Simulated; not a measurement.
`[CH3][AlH][C]1(O)BC1` + `[SH][GeH3]` → `[CH3][AlH][S][GeH3]` + `OC1BC1`  (ligand exchange at the Al–C bond)

Calculated with an electronic-structure code (gas phase, PBE0-D4/def2-TZVP geometries, no zero-point term in ΔE). CCSD(T)/CBS adds triple-zeta CCSD(T) − MP2 to the extrapolated MP2 energy (def2 sets, frozen cores). Functionals use def2-TZVPP. B3LYP here is the variant with VWN-RPA as its local correlation; programs differ in this. For Ge outer-core shells are correlated without core-valence functions, which leaves a few kJ/mol of doubt a bond. Scalar relativity is left out up to krypton. Each species was taken in one conformer, which may not be the lowest.

```csv
level,ΔE (kJ/mol),difference from CCSD(T)/CBS
PBE-D4,-98.9,15.2
r2SCAN-D4,-106.7,7.4
B2PLYP,-115.1,-1.0
r2SCAN,-106.9,7.2
B3LYP,-114.5,-0.4
HF/def2-TZVPP,-147.8,-33.7
CCSD/def2-TZVPP,-119.3,-5.2
CCSD(T)/def2-TZVPP,-112.6,1.5
SCS-MP2/def2-QZVPP,-119.7,-5.6
HF/CBS(def2),-145.9,-31.8
CCSD(T)/CBS,-114.1,0
```

Largest T1 diagnostic among the species: 0.014.

In def2-TZVPP, CCSD(T) changes the Hartree–Fock value by +35.2 kJ/mol (the triples alone add +6.7 kJ/mol) and MP2 changes it by +32.6 kJ/mol. From PBE to PBE0 (25 % exact exchange), in def2-TZVPP and without D4, ΔE moves by −11.3 kJ/mol.

CCSD(T)/CBS has its own doubt, a few kJ/mol and more with outer-core shells, so smaller differences from it don't rank the levels.

Wall-clock times of runs on species here (6 to 14 atoms): PBE-D4/def2-TZVPP single point (4 runs), 1.5 to 3.1 s each; r2SCAN-D4/def2-TZVPP single point (4 runs), 2.6 to 6 s each; PBE0-D4/def2-TZVP relaxation (4 runs), 8.5 s to 4.6 min each; CCSD(T)/def2-TZVPP single point (4 runs), 13 s to 9.4 min each. They ran on 2 to 4 threads of various Arm Neoverse and Intel Xeon processors (where recorded). Some hosts were shared, and the program was a development build.
